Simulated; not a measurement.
Task: The mean radii <r> (bohr) of the occupied orbitals of an atom or ion are listed with their occupations. Calculated with a radial shooting solver on a logarithmic mesh with Libxc functionals: scalar-relativistic Kohn-Sham, PBE, spin-polarised, spherical densities, point nucleus.

| orbital | occ. | <r> |
|---|---|---|
| 1s down | 1 | 0.01100 |
| 1s up | 1 | 0.01100 |
| 2s up | 1 | 0.04617 |
| 2s down | 1 | 0.04617 |
| 2p up | 3 | 0.04521 |
| 2p down | 3 | 0.04521 |
| 3s up | 1 | 0.1199 |
| 3s down | 1 | 0.1199 |
| 3p up | 3 | 0.1279 |
| 3p down | 3 | 0.1279 |
| 3d up | 5 | 0.1173 |
| 3d down | 5 | 0.1173 |
| 4s up | 1 | 0.2566 |
| 4s down | 1 | 0.2566 |
| 4p up | 3 | 0.2835 |
| 4p down | 3 | 0.2835 |
| 4d up | 5 | 0.2927 |
| 4d down | 5 | 0.2926 |
| 4f up | 7 | 0.2804 |
| 4f down | 7 | 0.2804 |
| 5s up | 1 | 0.5135 |
| 5s down | 1 | 0.5131 |
| 5p up | 3 | 0.5872 |
| 5p down | 3 | 0.5867 |
| 5d up | 5 | 0.6673 |
| 5d down | 5 | 0.6671 |
| 6s up | 1 | 1.057 |
| 6s down | 1 | 1.060 |
| 6p up | 3 | 1.270 |
| 5f up | 7 | 0.8296 |
| 6p down | 3 | 1.276 |
| 5f down | 4 | 0.8327 |

Name the element and its charge. Open shells, if any, are filled with parallel spins first.

Result: Z = 105, dubnium, charge +8: Db8+ in [Rn] 5f11. The 1s radius gives Z: for a bare nucleus <r> = (2 gamma + 1)/(2Z) with gamma = sqrt(1 - (Z/c)^2), 0.01088 bohr for Z = 105, and screening makes it slightly larger (0.01100 here). The occupations add up to 97, and the charge is Z minus that.

Run time: the calculation behind this needed 0.36 s (wall time) on one thread (processor not recorded).
